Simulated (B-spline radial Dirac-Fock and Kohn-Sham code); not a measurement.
Core and valence levels of Ra⁶¹⁺

System: the Ra⁶¹⁺ ion in the configuration [Ar] 3d9; nuclear rms radius 5.7211 fm (A = 226).

The run's input, task.json:

```json
{"items": [{
  "Z": 88,
  "q": 61,
  "cfg": [[1, 0, 2], [2, 0, 2], [2, 1, 6], [3, 0, 2], [3, 1, 6], [3, 2, 9]],
  "A": 226,
  "rrms": 5.7211,
  "do": ["binding"]
}]}
```

Run with: `python xray_run.py task.json out`

Calculated with a radial finite-basis atomic code, using Dirac-Fock energy differences between relaxed states, corrected for Breit and QED terms. Correlation and solid-state effects are left out. Energies are counted from the vacuum level.

All terms are in eV, carry their sign (relaxation lowers the binding energy) and add up to the binding energy; ⟨r⟩ is the mean radius of the orbital in the initial state.

```tsv
subshell	−ε (Koopmans)	relaxation	Breit	self-energy	vacuum polarisation	binding energy	⟨r⟩ (bohr)
K (1s)	108564.4	-54.40	-409.15	-286.16	67.05	107881.7	0.015
L1 (2s)	23203.8	-18.78	-50.81	-45.87	10.26	23098.6	0.060
L2 (2p1/2)	22477.8	-23.27	-83.25	-3.32	1.04	22369.0	0.049
L3 (2p3/2)	19376.8	-18.97	-46.26	-4.34	-0.28	19307.0	0.059
M1 (3s)	8438.9	-2.83	-11.53	-11.44	2.52	8415.7	0.153
M2 (3p1/2)	8122.7	-3.53	-18.65	-1.25	0.30	8099.6	0.144
M3 (3p3/2)	7367.0	-2.66	-10.11	-1.35	-0.07	7352.9	0.160
M4,5 (3d)	6799.4	-3.74	-7.19	0.28	-0.08	?	0.142
```

Q: Which binding energy belongs in the row of M4,5 (3d)?

A: 6788.7 eV, the sum of the terms in that row (to rounding).

For the deepest level, K (1s), the Breit terms make up -0.379 % of the binding energy, QED -0.203 % and orbital relaxation -0.050 %.

Going to the tabulated ground configuration of the next ion removes an electron from M4,5 (3d), computed at 6788.7 eV. NIST lists 6718 ± 12 eV as the ionisation energy of this species (theoretical), -70.71 eV from the computed value. Where a p, d or f shell is open in either ion the computed value averages over both j values and all terms, while the table refers to the lowest levels; that difference holds spin-orbit splitting (largest in heavy or highly charged ions), term energies where several electrons share open shells, and correlation, and it can reach 10 % or more.
